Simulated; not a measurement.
PBE against FCI for [BH2]+. Each level is taken at its own relaxed geometries (where no basis is named, cc-pVTZ; correlated levels with the program's default frozen cores; DFT functionals carry a dispersion term only where D3 is named).

The structure compared is the lowest at FCI among those that both levels reach and that pass the checks made (modes over 15 cm⁻¹, clear bonding, no singlet with degenerate open orbitals and, where defined, T1 under 0.022 for singlets or 0.03 for open shells and <S²> within 0.1 of the pure value). Its geometry at FCI:

```xyz
3

B      0.0000     0.0000     0.0000
H     -1.1735    -0.0118     0.0345
H      1.1735     0.0117    -0.0345
```
Charge +1, spin multiplicity 1.

| quantity | HF | PBE | B3LYP (VWN5) | MP2 | CCSD(T) | FCI |
|---|---|---|---|---|---|---|
| triplet above singlet (kcal/mol) | 86.2 | (withheld) | 92.7 | 95.7 | 96.4 | 96.4 |
| mean B–H bond of the singlet (Å) | 1.166 | (withheld) | 1.174 | 1.169 | 1.174 | 1.174 |
| highest mode of the singlet (cm⁻¹) | 3072 | (withheld) | 2957 | 3025 | 2971 | 2970 |
| harmonic zero-point energy of the singlet (kcal/mol) | 11.35 | (withheld) | 10.91 | 11.12 | 10.93 | 10.92 |

Problem. Estimate the withheld PBE values from the levels shown.

Solution. 
- triplet above singlet (kcal/mol), PBE: 85.8
- mean B–H bond of the singlet (Å), PBE: 1.185
- highest mode of the singlet (cm⁻¹), PBE: 2883
- harmonic zero-point energy of the singlet (kcal/mol), PBE: 10.62

PBE − FCI: triplet above singlet (kcal/mol) -10.5; mean B–H bond of the singlet (Å) +0.011; highest mode of the singlet (cm⁻¹) -87; harmonic zero-point energy of the singlet (kcal/mol) -0.30.

Energy differences are electronic, without zero-point terms. Open shells are unrestricted. Singlets are restricted at MP2, CCSD(T), FCI. Singlets are unrestricted at HF, PBE, B3LYP (VWN5). FCI started from a stationary point reached with frozen-core CCSD(T)/cc-pVTZ. Only some starts were tried; other isomers or loose complexes may lie lower. Modes are matched by rank, not by symmetry. The multiplicity alone is fixed; the levels may sit in different spatial states. 

Full CI is exact within this basis and frozen core, and small bases are far from the limit. Differences are taken before rounding.
Like structures have the same bonds, angles within 12° and torsions within 30°; open shells and d-metal species must also agree within 0.045 Å and 12 % in the top mode, and such a diatomic may not be both longer by over 0.015 Å and stiffer by over 3 % at one level, to screen out the grossest mismatches of electronic state.
FCI: Full CI is exact only within this basis and frozen core, and gives the lowest state of the symmetry of its starting determinant.
Bonds are judged by distance (1.2 times the sum of covalent radii, 1.32 for bridging hydrogen, 1.5 where pieces are held stiffly; atoms across a flat four-ring of two O, N, S or halogen bridges, and doubly bridged s-block atoms, are not joined).
